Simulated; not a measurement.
Species: No2+. Configuration: [Rn] 5f14.

Calculated with a radial shooting solver on a logarithmic mesh with Libxc functionals: non-relativistic Kohn-Sham, PBE, spin-unpolarised, spherical densities, point nucleus; relativity is left out, which matters for an element this heavy.

Energy parts (eV):
part                       energy
total                  -892369.98
kinetic                 892208.03
electron-nucleus      -2117130.25
Hartree                 346609.21
exchange-correlation    -14056.97

Orbitals (lengths in bohr, moments of r in powers of bohr; <r^-3> diverges for s and p1/2; r(max) is where P^2 peaks):
| orbital | occ. | eigenvalue (eV) | <r^-3> | <r> | r(max) | <1/r> |
|---|---|---|---|---|---|---|
| 1s | 2 | -124471.7 | - | 0.01481 | 0.009840 | 101.4 |
| 2s | 2 | -22045.54 | - | 0.06176 | 0.05309 | 24.16 |
| 2p | 6 | -21404.64 | 38840 | 0.05201 | 0.04103 | 24.21 |
| 3s | 2 | -5745.142 | - | 0.1525 | 0.1426 | 9.603 |
| 3p | 6 | -5424.212 | 8992 | 0.1443 | 0.1333 | 9.575 |
| 3d | 10 | -4824.466 | 1656 | 0.1245 | 0.1034 | 9.539 |
| 4s | 2 | -1527.918 | - | 0.3196 | 0.3068 | 4.441 |
| 4p | 6 | -1374.201 | 2443 | 0.3173 | 0.3026 | 4.372 |
| 4d | 10 | -1086.084 | 419.2 | 0.3100 | 0.2887 | 4.237 |
| 4f | 14 | -682.3861 | 114.3 | 0.2905 | 0.2400 | 4.036 |
| 5s | 2 | -340.0092 | - | 0.6426 | 0.6140 | 2.125 |
| 5p | 6 | -276.5914 | 631.1 | 0.6641 | 0.6276 | 2.036 |
| 5d | 10 | -163.5332 | 92.73 | 0.7213 | 0.6599 | 1.838 |
| 5f | 14 | -28.8706 | 14.70 | 0.9691 | 0.7562 | 1.366 |
| 6s | 2 | -53.4594 | - | 1.482 | 1.330 | 0.8662 |
| 6p | 6 | -36.5016 | 85.08 | 1.676 | 1.461 | 0.7597 |

The highest occupied level is 5f at -28.871 eV. The density falls to 0.001 e/bohr^3 at r = 3.48 bohr. Virial ratio -V/T = 2.00018. Summed over all electrons, <r^2> = 53.40 bohr^2, which gives a Langevin (diamagnetic) susceptibility term of -42.3 x 10^-6 cm^3/mol.

The calculation behind this took 0.13 s of wall time on one thread (processor not recorded).
